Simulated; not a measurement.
PBE exchange is replaced step by step with exact exchange (0 % is PBE, 25 % PBE0; no dispersion term), basis def2-SVP. System: Mn(bpy)Cl2 (C₁₀H₈Cl₂MnN₂). Charge 0, multiplicity 6. Geometry: PBE-D4/def2-SVP.

Geometry of the sextet:

Cartesian coordinates in Å:
```
Mn 2.2056 1.1218 0.4576
N 1.2958 -0.8241 0.2252
C 2.0217 -1.9557 0.1279
C 1.4602 -3.1731 -0.2664
C 0.0968 -3.2057 -0.6092
C -0.6487 -2.0244 -0.5486
C -0.0217 -0.8379 -0.1207
C -0.7050 0.4683 -0.0292
C -2.1049 0.6239 -0.0225
C -2.6475 1.9084 0.0801
C -1.7813 3.0098 0.1993
C -0.4032 2.7789 0.2082
N 0.1228 1.5456 0.0695
H 3.0953 -1.8520 0.3542
H 2.0847 -4.0764 -0.3123
H -0.3758 -4.1423 -0.9405
H -1.7042 -2.0160 -0.8535
H -2.7617 -0.2555 -0.0734
H -3.7385 2.0498 0.0868
H -2.1669 4.0348 0.2940
H 0.3258 3.5921 0.3561
Cl 3.9585 0.7032 -0.8825
Cl 2.3921 2.5266 2.1999
```

HOMO and LUMO are taken over both spins.

```json
{"exact exchange (%)": "0", "HOMO (eV)": "-4.24", "LUMO (eV)": "-3.51", "gap (eV)": "0.73", "⟨S²⟩": "8.774"}
{"exact exchange (%)": "5", "HOMO (eV)": "-4.51", "LUMO (eV)": "-3.41", "gap (eV)": "1.10", "⟨S²⟩": "8.773"}
{"exact exchange (%)": "10", "HOMO (eV)": "-4.80", "LUMO (eV)": "-3.30", "gap (eV)": "1.50", "⟨S²⟩": "8.772"}
{"exact exchange (%)": "15", "HOMO (eV)": "-5.10", "LUMO (eV)": "-3.19", "gap (eV)": "1.91", "⟨S²⟩": "8.770"}
{"exact exchange (%)": "25", "HOMO (eV)": "-5.74", "LUMO (eV)": "-2.94", "gap (eV)": "2.80", "⟨S²⟩": "8.766"}
{"exact exchange (%)": "35", "HOMO (eV)": "-6.39", "LUMO (eV)": "-2.67", "gap (eV)": "3.72", "⟨S²⟩": "8.763"}
{"exact exchange (%)": "50", "HOMO (eV)": "-7.35", "LUMO (eV)": "-2.25", "gap (eV)": "5.10", "⟨S²⟩": "8.761"}
```

Run times: 7 timed runs behind this (inputs of 23 atoms) took 3.5 to 4.5 s of wall time each (median 4.2 s), on one NVIDIA H100 GPU, with 2 threads of AMD EPYC 7R13. For example: PBE-D4/def2-SVP single point, 3.8 s. Launch command: `dft run in.yaml --threads 2 --pin off --events-out ev --progress --plain --max-ram 22528MiB --backend cuda --devices 0, --max-vram 18GiB`. The hosts and some GPUs were shared with other jobs. The program was a development build.
